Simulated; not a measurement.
All-electron atom: U XCII in 1s1 (the NIST ground configuration). Method: scalar-relativistic Kohn-Sham, PBEsol, spin-polarised, spherical densities, finite nucleus; open shells are filled with parallel spins first (spin-orbit coupling, left out, can overturn this in heavy ions); Fermi nuclear charge, rms radius 5.8571 fm; computed with a radial shooting solver on a logarithmic mesh with Libxc functionals. Some entries of the table are withheld. Estimate them.

| orbital | occ. | eigenvalue (hartree) | <1/r> (bohr^-1) |
|---|---|---|---|
| 1s up | 1 | -4826.519 | (1) |
| 2s up | 0 | -1239.874 | (2) |
| 2p up | 0 | (3) | 25.68 |

Answer. 
(1) 1s up <1/r> (bohr^-1): 123.6
(2) 2s up <1/r> (bohr^-1): 30.65
(3) 2p up eigenvalue (hartree): -1112.976

Time and hardware: the calculation behind this needed 0.04 s of wall time on one thread (processor not recorded).
